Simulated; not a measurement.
Reaction (substitution at a C–Al bond): `[CH3][AlH][CH2]S` + `O=CO` → `O=COCS` + `[CH3][AlH2]`

Program: an electronic-structure code. Geometries: PBE0-D4/def2-TZVP. ΔE: electronic, gas phase. CCSD(T)/CBS adds triple-zeta CCSD(T) − MP2 to the extrapolated MP2 energy (def2 sets, frozen cores). This one scheme is used for every species. Functionals use def2-TZVPP. B3LYP here is the variant with VWN-RPA as its local correlation; programs differ in this. HSE06 is defined as in plane-wave codes. Each species was taken in one conformer, which may not be the lowest. Close contacts that the SMILES don't draw, and that count in the energies: S···Al 2.50 Å in `[CH3][AlH][CH2]S`.

| level | ΔE (kcal/mol) | difference from CCSD(T)/CBS |
| --- | --- | --- |
| LDA (SPW92) | 25.6 | 0.8 |
| PBE-D4 | 25.9 | 1.1 |
| revPBE-D4 | 25.0 | 0.2 |
| BLYP-D4 | 22.8 | -2.0 |
| r2SCAN-D4 | 26.2 | 1.4 |
| B97M-V | 22.7 | -2.1 |
| PBE0-D4 | 25.9 | 1.1 |
| r2SCAN0-D4 | 26.2 | 1.4 |
| HSE06-D4 | 26.0 | 1.2 |
| BHLYP-D4 | 22.8 | -2.0 |
| CAM-B3LYP-D4 | 21.9 | -2.9 |
| ωB97M-V | 24.7 | -0.1 |
| B2PLYP | 23.4 | -1.4 |
| PBE-QIDH | 25.7 | 0.9 |
| PBE | 25.4 | 0.6 |
| revPBE | 25.1 | 0.3 |
| BLYP | 22.0 | -2.8 |
| r2SCAN | 26.1 | 1.3 |
| PBE0 | 25.4 | 0.6 |
| B3LYP | 22.3 | -2.5 |
| r2SCANh | 26.1 | 1.3 |
| r2SCAN0 | 26.0 | 1.2 |
| HSE06 | 25.5 | 0.7 |
| BHLYP | 21.7 | -3.1 |
| CAM-B3LYP | 21.4 | -3.4 |
| LC-ωPBE | 24.3 | -0.5 |
| RPA@PBE/def2-TZVPP | 22.2 | -2.6 |
| HF/def2-SVP | 17.3 | -7.5 |
| MP2/def2-SVP | 22.4 | -2.4 |
| CCSD/def2-SVP | 20.5 | -4.3 |
| CCSD(T)/def2-SVP | 20.8 | -4.0 |
| HF/def2-TZVPP | 18.6 | -6.2 |
| MP2/def2-TZVPP | 26.0 | 1.2 |
| SCS-MP2/def2-TZVPP | 23.6 | -1.2 |
| CCSD/def2-TZVPP | 23.5 | -1.3 |
| CCSD(T)/def2-TZVPP | 24.2 | -0.6 |
| MP2/def2-QZVPP | 26.2 | 1.4 |
| SCS-MP2/def2-QZVPP | 23.9 | -0.9 |
| HF/CBS(def2) | 18.3 | -6.5 |
| CCSD/CBS(def2) | 24.1 | -0.7 |
| CCSD(T)/CBS | 24.8 | 0 |

Largest T1 diagnostic among the species: 0.016.

In def2-TZVPP, CCSD(T) changes the Hartree–Fock value by +5.7 kcal/mol (the triples alone add +0.7 kcal/mol) and MP2 changes it by +7.4 kcal/mol. At CCSD(T), def2-SVP lies −4.0 kcal/mol from the extrapolated value and def2-TZVPP −0.6 kcal/mol. Leaving LDA and LC-ωPBE aside and taking each functional with its dispersion term where it has one, the values, not all of them listed here, spread over 4.3 kcal/mol, from CAM-B3LYP-D4 to r2SCANh-D4.

CCSD(T)/CBS has its own doubt, a few kJ/mol and more with outer-core shells, so smaller differences from it don't rank the levels.

Wall times of runs on species here (5 to 11 atoms): HSE06-D4/def2-TZVPP single point, 1.6 s; PBE0-D4/def2-TZVPP single point (4 runs), 1.2 to 5 s each; LC-wPBE/def2-TZVPP single point (3 runs), 1.6 to 4.4 s each; r2SCAN-D4/def2-TZVPP single point (4 runs), 2.3 to 8.5 s each; MP2/def2-QZVPP single point (2 runs), 31 to 34 s each; CCSD(T)/def2-QZVPP single point (2 runs), 6.2 to 8 min each. They ran on 2 threads of AMD EPYC or Arm Neoverse V1 (where recorded). Some hosts were shared with other jobs. The program was a development build.
